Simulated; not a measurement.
Values are calculated unless marked as measured or tabulated.
Species: Rf3+. Configuration: [Xe] 4f14 5d10 5f14 6p6 7s1 6d2 (not the ground configuration). Level of theory: Dirac Kohn-Sham, BLYP, spin-unpolarised, spherical densities, point nucleus; open shells are shared between the two j in proportion to 2j + 1 (a radial shooting solver on a logarithmic mesh with Libxc functionals).

Unscreened Slater integrals over Kohn-Sham orbitals (hartree). Large and small components are both included. Empty in this configuration: 6s1/2.

\begin{tabular}{lr}
integral & value \\ \hline
F0(6d5/2,6d5/2) & 0.44115 \\
F2(6d5/2,6d5/2) & 0.23774 \\
F4(6d5/2,6d5/2) & 0.15970 \\
F0(6d5/2,7s1/2) & 0.37934 \\
G2(6d5/2,7s1/2) & 0.14402 \\
F0(6d5/2,6d3/2) & 0.45160 \\
F2(6d5/2,6d3/2) & 0.24269 \\
G2(6d5/2,6d3/2) & 0.24185 \\
G4(6d5/2,6d3/2) & 0.16253 \\
F0(6d5/2,5f7/2) & 0.54576 \\
F2(6d5/2,5f7/2) & 0.16872 \\
F4(6d5/2,5f7/2) & 0.086168 \\
G1(6d5/2,5f7/2) & 0.072745 \\
G3(6d5/2,5f7/2) & 0.060325 \\
G5(6d5/2,5f7/2) & 0.047163 \\
F0(6d5/2,6s1/2) & 0.53283 \\
G2(6d5/2,6s1/2) & 0.12123 \\
F0(7s1/2,7s1/2) & 0.34509 \\
F0(7s1/2,6d3/2) & 0.38483 \\
G2(7s1/2,6d3/2) & 0.13203 \\
F0(7s1/2,5f7/2) & 0.43446 \\
G3(7s1/2,5f7/2) & 0.024897 \\
F0(7s1/2,6s1/2) & 0.42556 \\
G0(7s1/2,6s1/2) & 0.020116 \\
F0(6d3/2,6d3/2) & 0.46308 \\
F2(6d3/2,6d3/2) & 0.24928 \\
F0(6d3/2,5f7/2) & 0.56955 \\
F2(6d3/2,5f7/2) & 0.18534 \\
G3(6d3/2,5f7/2) & 0.070827 \\
G5(6d3/2,5f7/2) & 0.054893 \\
F0(6d3/2,6s1/2) & 0.55493 \\
G2(6d3/2,6s1/2) & 0.14813 \\
F0(5f7/2,5f7/2) & 0.98027 \\
F2(5f7/2,5f7/2) & 0.49231 \\
F4(5f7/2,5f7/2) & 0.32416 \\
F6(5f7/2,5f7/2) & 0.23914 \\
F0(5f7/2,6s1/2) & 0.86357 \\
G3(5f7/2,6s1/2) & 0.25522 \\
F0(6s1/2,6s1/2) & 0.79925 \\
\end{tabular}

The calculation behind this took 0.35 s on one thread (processor not recorded).
